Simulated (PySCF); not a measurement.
Computed with PySCF with PBE-D3(BJ)/def2-TZVP // PBE-D3(BJ)/def2-SVP. Isolated molecules, 0 K electronic values unless said otherwise. One relaxed conformer stands for a flexible species; it need not be the lowest. 

Reference species: [Hf(F)3(Cl)] (neutral, multiplicity 1).

The mean distance from the central atom to its bonded neighbours is 2.022 Å, the coordination number is 4 and the charge on the central atom (Mulliken) is 1.44 e.

Changed species: [Hf(F)3(N(CH3)2)] (Y = N(CH3)2; the reference has Y = Cl).

Problem. What does the change do to the mean distance from the central atom to its bonded neighbours, coordination number and charge on the central atom (Mulliken)?

Solution. the mean distance from the central atom to its bonded neighbours rises by 0.304 Å, to 2.326 Å; the coordination number rises by 2, to 6; the charge on the central atom (Mulliken) drops by 0.11 e, to 1.33 e.
